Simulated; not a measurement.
H$_{2}$BO$_{2}$, charge +1, singlet, geometry from GFN2-xTB (a state made from the parent by changing its charge).

Input for the program:
Input:
```yaml
crystal:
  periodic: [false, false, false]
  atoms:
    - {symbol: O, position_ang: [1.14874976, 0.11439315, -0.40506239]}
    - {symbol: B, position_ang: [0.00000000, 0.00000000, -0.00000000]}
    - {symbol: O, position_ang: [-1.14874976, -0.11439315, 0.40506239]}
    - {symbol: H, position_ang: [2.04754253, 0.12724680, -0.72918209]}
    - {symbol: H, position_ang: [-2.04754253, -0.12724680, 0.72918209]}
basis:
  gaussian:
    orbitals: 6-31+G_.json
hamiltonian:
  xc: b3lyp
total_charge: 1
```
The basis file holds 6-31+G* in the JSON format of the Basis Set Exchange.

Q: What does this run give for the total energy, number of basis functions?

A: 
```
Property                           Result
-------------------------  --------------
total energy               -176.272724 Ha
number of basis functions              61
```
